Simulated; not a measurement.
`[OH][Al]([F])[CH2]Cl` + `BO` → `B[O][Al]([OH])[F]` + `CCl`  (ligand exchange at the Al–C bond)

Isolated molecules relaxed with PBE0-D4/def2-TZVP; ΔE leaves out vibrations. CBS: MP2 limit from def2 TZ/QZ plus the TZ coupled-cluster correction, frozen cores. This one scheme is used for every species. Functionals use def2-TZVPP. B3LYP here is the variant with VWN-RPA as its local correlation; programs differ in this. HSE06 is defined as in plane-wave codes. Each species was taken in one conformer, which may not be the lowest. Close contacts that the SMILES don't draw, and that count in the energies: Cl···Al 2.59 Å in `[OH][Al]([F])[CH2]Cl`.

```
             level  ΔE (kJ/mol)  difference from CCSD(T)/CBS
            PBE-D4       -112.4                         16.9
         revPBE-D4       -113.5                         15.8
           BLYP-D4       -126.0                          3.3
          B3LYP-D4       -131.7                         -2.4
          HSE06-D4       -120.3                          9.0
          PBE-QIDH       -129.0                          0.3
             B3LYP       -134.4                         -5.1
           r2SCANh       -127.4                          1.9
             HSE06       -121.7                          7.6
         CAM-B3LYP       -137.2                         -7.9
RPA@PBE/def2-TZVPP       -124.4                          4.9
     CCSD/def2-SVP       -130.5                         -1.2
    MP2/def2-TZVPP       -131.9                         -2.6
CCSD(T)/def2-TZVPP       -128.7                          0.6
    MP2/def2-QZVPP       -132.9                         -3.6
SCS-MP2/def2-QZVPP       -137.3                         -8.0
       CCSD(T)/CBS       -129.3                            0
```

(1) What do rigid-rotor, harmonic-oscillator terms from PBE0-D4/def2-TZVP frequencies (298.15 K, 1 bar) make of the CCSD(T)/CBS value? (Estimate.)

Largest T1 diagnostic among the species: 0.014.

Results:

(1) Computed: ΔZPE = +0.5 kJ/mol, ΔH = -128.3 kJ/mol, ΔS = 4 J/(mol·K), ΔG = -129.3 kJ/mol.

From r2SCAN to r2SCAN0 (25 % exact exchange), in def2-TZVPP and without D4, ΔE moves by −4.6 kJ/mol. In def2-TZVPP, CCSD(T) changes the Hartree–Fock value by +28.3 kJ/mol (the triples alone add +5.5 kJ/mol) and MP2 changes it by +25.1 kJ/mol. Leaving LDA and LC-ωPBE aside and taking each functional with its dispersion term where it has one, the values, not all of them listed here, spread over 28.4 kJ/mol, from BHLYP-D4 to PBE-D4. LDA lies +3.3 kJ/mol from PBE without D4.

CCSD(T)/CBS has its own doubt, a few kJ/mol and more with outer-core shells, so smaller differences from it don't rank the levels.

Wall-clock times of runs on species here (5 to 8 atoms): HSE06-D4/def2-TZVPP single point (2 runs), 0.86 to 1.6 s each; PBE-D4/def2-TZVPP single point (4 runs), 0.75 to 3.4 s each; PBE0-D4/def2-TZVPP single point (4 runs), 0.65 to 4.2 s each; B3LYP-D4/def2-TZVPP single point (4 runs), 0.85 to 6.5 s each; MP2/def2-QZVPP single point (2 runs), 21 to 25 s each; PBE0-D4/def2-TZVP vibrational analysis (4 runs), 13 s to 2.7 min each. They ran on 2 threads of Arm Neoverse V1 or Arm Neoverse V2 (where recorded). Some hosts were shared, so the times are rough. The program was a development build.
